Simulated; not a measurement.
The thorium ion Th33+, configuration [Kr] 4d10 4f11. Calculated with a radial shooting solver on a logarithmic mesh with Libxc functionals: scalar-relativistic Kohn-Sham, PBE, spin-polarised, spherical densities, finite nucleus; open shells are filled with parallel spins first (spin-orbit coupling, left out, can overturn this in heavy ions); Fermi nuclear charge, rms radius 5.7848 fm.

Normalised radial functions P(r) = r R(r), r in bohr:

r          4s down    4p up   4f up
0.0006317   0.2055   0.0049  0.0000
0.000816    0.2446   0.0074  0.0000
0.001063    0.2907   0.0113  0.0000
0.001373    0.3406   0.0171  0.0000
0.001773    0.3947   0.0257  0.0000
0.00229     0.4505   0.0386  0.0000
0.002982    0.5056   0.0585  0.0000
0.003852    0.5494   0.0872  0.0000
0.004976    0.5737   0.1287  0.0000
0.006428    0.5642   0.1878  0.0001
0.00837     0.5007   0.2723  0.0002
0.01081     0.3681   0.3806  0.0005
0.01397     0.1529   0.5138  0.0012
0.01804    -0.1405   0.6604  0.0030
0.02349    -0.4849   0.7940  0.0074
0.03035    -0.7699   0.8498  0.0175
0.0392     -0.8699   0.7541  0.0398
0.05063    -0.6443   0.4326  0.0868
0.06593    -0.0263  -0.1431  0.1832
0.08517     0.7526  -0.7895  0.3523
0.11        1.2476  -1.1896  0.6234
0.1421      0.9643  -0.9639  0.9968
0.1851     -0.2038   0.0259  1.4242
0.239      -1.5179   1.2554  1.7399
0.3088     -2.0989   1.9704  1.7938
0.3989     -1.6832   1.7763  1.5131
0.5194     -0.8260   1.0056  0.9837
0.6709     -0.2489   0.3597  0.4726
0.8667     -0.0411   0.0734  0.1509
1.119      -0.0032   0.0074  0.0279
1.458      -0.0001   0.0003  0.0023
1.883      0.0000   0.0000  0.0001

4s down: eigenvalue -2275.7 eV, 3 radial nodes at r = 0.0161, 0.0665, 0.178 bohr, <r> = 0.326 bohr, 90 % of the charge inside 0.464 bohr. 4p up: eigenvalue -1969.7 eV, 2 radial nodes at r = 0.0622, 0.184 bohr, <r> = 0.347 bohr, 90 % of the charge inside 0.498 bohr. 4f up: eigenvalue -1315.8 eV, 0 radial nodes, <r> = 0.341 bohr, 90 % of the charge inside 0.518 bohr.

Time and hardware: the calculation behind this took 0.23 s of wall time on one thread (processor not recorded).
